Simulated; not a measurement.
`C[Si](C)(C)C#Cc1cc2sc(-c3cc4sc(-c5cc6sc(C#C[Si](C)(C)C)cc6s5)cc4s3)cc2s1`, relaxed as a singlet with RKS PBE-D4/def2-SVP, starting from the GFN2-xTB geometry. Force threshold 0.03 eV/Å.

Single mean-field runs in def2-SVP are fitted with def2-universal-jkfit.

Start:

Cartesian coordinates in Å:
```
C -11.381 3.432 -6.270
Si -11.575 2.207 -4.823
C -12.292 0.545 -5.420
C -12.654 2.954 -3.441
C -9.889 1.878 -4.117
C -8.788 1.670 -3.656
C -7.518 1.430 -3.133
C -7.079 1.709 -1.863
C -5.742 1.332 -1.688
S -4.619 1.399 -0.378
C -3.377 0.660 -1.374
C -2.085 0.407 -0.836
C -1.004 -0.143 -1.487
C 0.108 -0.240 -0.647
S 1.726 -0.816 -0.833
C 2.085 -0.411 0.836
C 3.379 -0.660 1.374
C 3.821 -0.386 2.648
C 5.155 -0.767 2.823
S 6.273 -0.700 4.139
C 7.518 -1.431 3.133
C 8.788 -1.671 3.654
C 9.889 -1.875 4.117
Si 11.576 -2.205 4.821
C 11.349 -2.939 6.565
C 12.515 -0.548 4.891
C 12.465 -3.437 3.672
C 7.078 -1.708 1.863
C 5.742 -1.332 1.689
S 4.621 -1.394 0.377
C 1.004 0.139 1.487
C -0.109 0.233 0.649
S -1.727 0.809 0.834
C -3.822 0.385 -2.647
C -5.156 0.765 -2.821
S -6.275 0.692 -4.136
H -10.937 4.366 -5.937
H -12.341 3.667 -6.721
H -10.742 3.026 -7.047
H -11.661 0.097 -6.181
H -12.369 -0.162 -4.600
H -13.284 0.670 -5.844
H -12.739 2.274 -2.599
H -13.659 3.169 -3.793
H -12.230 3.882 -3.069
H -7.698 2.160 -1.109
H -1.018 -0.454 -2.515
H 3.214 0.065 3.410
H 10.782 -3.865 6.531
H 12.306 -3.156 7.031
H 10.813 -2.253 7.214
H 12.609 -0.111 3.902
H 11.996 0.172 5.517
H 13.516 -0.675 5.294
H 12.561 -3.036 2.668
H 11.918 -4.373 3.598
H 13.464 -3.666 4.032
H 7.697 -2.157 1.108
H 1.020 0.452 2.513
H -3.218 -0.073 -3.407
```

| step | energy (eV) | largest force component (eV/Å) | SCF passes |
| --- | --- | --- | --- |
| 1 | -110076.5675 | 2.820 | 23 |
| 2 | -110077.0481 | 0.292 | 22 |
| 3 | -110077.0958 | 0.124 | 23 |
| 4 (rejected) | -110077.0956 | 0.105 | 22 |
| 5 | -110077.0978 | 0.090 | 22 |
| 6 | -110077.0993 | 0.004 | 22 |

Force components are those of the run's own axes.

End:

```xyz
60

C   -11.533    3.441   -6.326
Si  -11.711    2.232   -4.884
C   -12.433    0.591   -5.486
C   -12.790    2.974   -3.520
C   -10.035    1.912   -4.174
C    -8.914    1.705   -3.689
C    -7.638    1.465   -3.150
C    -7.174    1.743   -1.861
C    -5.825    1.353   -1.699
S    -4.678    1.415   -0.390
C    -3.427    0.664   -1.392
C    -2.115    0.411   -0.853
C    -1.011   -0.141   -1.510
C     0.111   -0.238   -0.656
S     1.745   -0.811   -0.832
C     2.114   -0.415    0.854
C     3.426   -0.668    1.393
C     3.889   -0.393    2.683
C     5.239   -0.781    2.850
S     6.381   -0.721    4.160
C     7.638   -1.466    3.150
C     8.914   -1.705    3.689
C    10.035   -1.911    4.174
Si   11.713   -2.228    4.883
C    11.500   -2.954    6.615
C    12.655   -0.591    4.964
C    12.604   -3.452    3.751
C     7.175   -1.741    1.860
C     5.825   -1.354    1.698
S     4.679   -1.412    0.389
C     1.010    0.137    1.511
C    -0.112    0.234    0.657
S    -1.746    0.807    0.833
C    -3.891    0.386   -2.681
C    -5.241    0.776   -2.849
S    -6.383    0.714   -4.159
H   -11.096    4.402   -5.987
H   -12.523    3.653   -6.781
H   -10.874    3.025   -7.114
H   -11.788    0.136   -6.265
H   -12.523   -0.133   -4.651
H   -13.442    0.746   -5.921
H   -12.883    2.277   -2.663
H   -13.809    3.188   -3.904
H   -12.357    3.924   -3.145
H    -7.808    2.208   -1.096
H    -1.033   -0.452   -2.562
H     3.266    0.071    3.458
H    10.934   -3.907    6.581
H    12.489   -3.156    7.077
H    10.950   -2.253    7.275
H    12.765   -0.146    3.955
H    12.123    0.141    5.605
H    13.669   -0.746    5.387
H    12.710   -3.040    2.726
H    12.045   -4.407    3.680
H    13.619   -3.673    4.140
H     7.810   -2.202    1.093
H     1.032    0.449    2.562
H    -3.269   -0.082   -3.455
```

By distances, no bond broke or formed. The bond that changes most is C22–C23, from 1.21 to 1.24 Å (atoms count from 1).

No frequencies were taken in this run, so the end may be a saddle point.

Run time 33 s (2 threads of AMD EPYC 7R13 on a shared host and a share (18 GiB) of an NVIDIA H100 80GB HBM3), peak host memory 1.2 GiB.
